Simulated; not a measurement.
Stepwise reaction of `C=C[Si](F)(F)Cl` with hydrogen chloride, as a gas-phase model of exchange steps in deposition or etching. ΔE in kJ/mol; ΔG adds harmonic PBE0-D4 terms to CCSD(T)/CBS, at 1 bar.

Program: an electronic-structure code. Geometries: PBE0-D4/def2-TZVP. ΔE: electronic, gas phase. CBS: MP2 limit from def2 TZ/QZ plus the TZ coupled-cluster correction, frozen cores. This one scheme is used for every species. DFT in def2-TZVPP. B3LYP here is the variant with VWN-RPA as its local correlation; programs differ in this. Each species was taken in one conformer, which may not be the lowest.

```
step                                              reaction  PBE-D4  B3LYP-D4  ωB97M-V  CCSD(T)/CBS  ΔG(600 K)
   1    `C=C[Si](F)(F)Cl` + HCl → `C=C[Si](F)(Cl)Cl` + H–F    41.9      52.0     51.1         48.7       53.6
   2  `C=C[Si](F)(Cl)Cl` + HCl → `C=C[Si](Cl)(Cl)Cl` + H–F    39.0      48.9     48.0         44.1       49.8
```

**Question.** By hand: ΔE of the 2 steps together at CCSD(T)/CBS.

**Answer.** (48.7) + (44.1) = 92.8 kJ/mol, or 46.4 kJ/mol a step.

In ΔE the steps differ by no more than 4.6 kJ/mol. All are uphill at CCSD(T)/CBS. ΔG lies between 49.8 and 53.6 kJ/mol a step. PBE-D4 differs from CCSD(T)/CBS by -6.8 to -5.1 kJ/mol a step. Isolated molecules leave out the surface, adducts and barriers. Largest T1 diagnostic: 0.011.

Wall-clock times of runs on species here (2 to 9 atoms): PBE-D4/def2-TZVPP single point (5 runs), 0.2 to 2.6 s each; PBE0-D4/def2-TZVP vibrational analysis (5 runs), 1.2 s to 2.8 min each. They ran on 2 to 4 threads of Arm Neoverse V2 or Intel Xeon 6975P-C (where recorded). Some hosts were shared, so the times are rough. The program was a development build.
